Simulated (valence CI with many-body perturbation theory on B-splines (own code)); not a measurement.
## Forbidden lines of Th26+

Computed by relativistic CI+MBPT: four valence electrons over a frozen Dirac-Fock core [Kr] 4d10 4f14, a basis of 11 s, 11 p, 9 d, 7 f, 5 g, 2 h, 1 i functions for each j, with the one-electron correlation potential Σ1, the two-electron term Σ2, the three-electron term Σ3, Breit, model QED; selected CI, second order for the rest (own B-spline code, finite nucleus).

No measured spectrum was set against this ion. As an estimate, large intervals hold to a few tenths of a per cent, small ones and those within an open d or f shell to about a per cent. The list stops below the first excitations out of the core.

Lines 1 to 8 of 8 in falling wavelength, among levels below 135.49 eV, chosen from the decays that carry over 1 % of a level's rate. Wavelengths and rates use the calculated energies. Electric multipoles are in the length gauge, E1 and E2 with the static RPA response of the core. S is in atomic units (e²a₀⁴ for E2 and M2, e²a₀⁶ for E3), for M1 in squared Bohr magnetons. Weak lines are less certain than strong ones. Lines between different terms over intervals too small for the method are left out, as are lines whose strength nearly cancels.

Levels are named by their leading jj configuration (3d3/2^4 stands for four electrons in 3d with j = 3/2), which in mixed levels can hold well under half, so a name can repeat and another be missing.

| λ vac (Å) | Upper | Lower | Type | A (s⁻¹) | S (a.u.) |
| --- | --- | --- | --- | --- | --- |
| 219.7 | (5s^2 5p1/2 5p3/2) J=1 | (5s^2 5p1/2^2) J=0 | M1 | 1.14e+06 | 1.34e+00 |
| 212.3 | (5s^2 5p3/2^2) J=2 | (5s^2 5p1/2 5p3/2) J=2 | M1 | 9.33e+05 | 1.65e+00 |
| 212.3 | (5s^2 5p3/2^2) J=2 | (5s^2 5p1/2 5p3/2) J=2 | E2 | 1.96e+05 | 3.77e-01 |
| 210.4 | (5s^2 5p1/2 5p3/2) J=2 | (5s^2 5p1/2^2) J=0 | E2 | 1.06e+05 | 1.96e-01 |
| 203.7 | (5s^2 5p3/2^2) J=2 | (5s^2 5p1/2 5p3/2) J=1 | M1 | 9.68e+05 | 1.52e+00 |
| 203.7 | (5s^2 5p3/2^2) J=2 | (5s^2 5p1/2 5p3/2) J=1 | E2 | 9.50e+04 | 1.49e-01 |
| 194.4 | (5s^2 5p3/2^2) J=0 | (5s^2 5p1/2 5p3/2) J=2 | E2 | 4.06e+05 | 1.01e-01 |
| 187.1 | (5s^2 5p3/2^2) J=0 | (5s^2 5p1/2 5p3/2) J=1 | M1 | 2.34e+06 | 5.69e-01 |

Time and hardware: the calculation behind this took 1.7 min of wall time on one thread of Arm Neoverse V1. The host was shared, so the time is rough.
